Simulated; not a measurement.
Cf+, configuration [Rn] 5f8 7s1 7p2 (not the ground configuration). Method: Dirac Kohn-Sham, PBE, spin-unpolarised, spherical densities, finite nucleus; open shells fill j = l - 1/2 first; Fermi nuclear charge, rms radius 5.84 fm (estimated from 0.836 A^(1/3) + 0.57 fm); computed with a radial shooting solver on a logarithmic mesh with Libxc functionals.

Unscreened Slater integrals over Kohn-Sham orbitals (hartree). Large and small components are both included. Empty in this configuration: 7p3/2.

integral,value
"F0(7p1/2,7p1/2)",0.23781
"F0(7p1/2,7s1/2)",0.25677
"G1(7p1/2,7s1/2)",0.16917
"F0(7p1/2,5f7/2)",0.30355
"G4(7p1/2,5f7/2)",0.012937
"F0(7p1/2,5f5/2)",0.30410
"G2(7p1/2,5f5/2)",0.013791
"F0(7p1/2,7p3/2)",0.22035
"G2(7p1/2,7p3/2)",0.11408
"F0(7s1/2,7s1/2)",0.28353
"F0(7s1/2,5f7/2)",0.35723
"G3(7s1/2,5f7/2)",0.020582
"F0(7s1/2,5f5/2)",0.35806
"G3(7s1/2,5f5/2)",0.019618
"F0(7s1/2,7p3/2)",0.23379
"G1(7s1/2,7p3/2)",0.12127
"F0(5f7/2,5f7/2)",0.81861
"F2(5f7/2,5f7/2)",0.40772
"F4(5f7/2,5f7/2)",0.26659
"F6(5f7/2,5f7/2)",0.19587
"F0(5f7/2,5f5/2)",0.82888
"F2(5f7/2,5f5/2)",0.41302
"F4(5f7/2,5f5/2)",0.27019
"G2(5f7/2,5f5/2)",0.41238
"G4(5f7/2,5f5/2)",0.26985
"G6(5f7/2,5f5/2)",0.19833
"F0(5f7/2,7p3/2)",0.26728
"F2(5f7/2,7p3/2)",0.043403
"G2(5f7/2,7p3/2)",0.011054
"G4(5f7/2,7p3/2)",0.0099480
"F0(5f5/2,5f5/2)",0.83955
"F2(5f5/2,5f5/2)",0.41882
"F4(5f5/2,5f5/2)",0.27420
"F0(5f5/2,7p3/2)",0.26770
"F2(5f5/2,7p3/2)",0.042246
"G2(5f5/2,7p3/2)",0.010708
"G4(5f5/2,7p3/2)",0.0096310
"F0(7p3/2,7p3/2)",0.20728
"F2(7p3/2,7p3/2)",0.11477

Cost: the calculation behind this took 0.3 s on one thread (processor not recorded).
